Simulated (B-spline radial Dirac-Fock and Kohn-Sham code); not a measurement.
Magnetic form factor of the 4d shell of Ra⁴⁷⁺

System: the Ra⁴⁷⁺ ion, [Kr] 4d5.

Method: Dirac-Fock densities. Computed with a B-spline atomic structure program. ⟨j_K⟩ is the integral of the 4d radial density with the spherical Bessel function j_K(4πsr), s = sin θ/λ.

```
s (Å⁻¹)    ⟨j0⟩    ⟨j2⟩    ⟨j4⟩
      0  1.0000  0.0000  0.0000
   0.05  0.9977  0.0009  0.0000
    0.1  0.9908  0.0037  0.0000
   0.15  0.9794  0.0082  0.0000
    0.2  0.9637  0.0144  0.0001
   0.25  0.9438  0.0222  0.0002
    0.3  0.9200  0.0315  0.0004
   0.35  0.8925  0.0421  0.0007
    0.4  0.8616  0.0538  0.0011
   0.45  0.8278  0.0665  0.0018
    0.5  0.7914  0.0798  0.0026
    0.6  0.7122  0.1079  0.0052
    0.7  0.6275  0.1363  0.0090
    0.8  0.5405  0.1634  0.0143
    0.9  0.4543  0.1876  0.0211
      1  0.3716  0.2077  0.0295
    1.1  0.2949  0.2228  0.0392
    1.2  0.2258  0.2324  0.0499
    1.4  0.1148  0.2345  0.0732
    1.6  0.0419  0.2164  0.0956
```

Radial moments of the shell: ⟨r²⟩ = 0.1251, ⟨r⁴⟩ = 0.02284, ⟨r⁶⟩ = 0.005469 in powers of bohr.
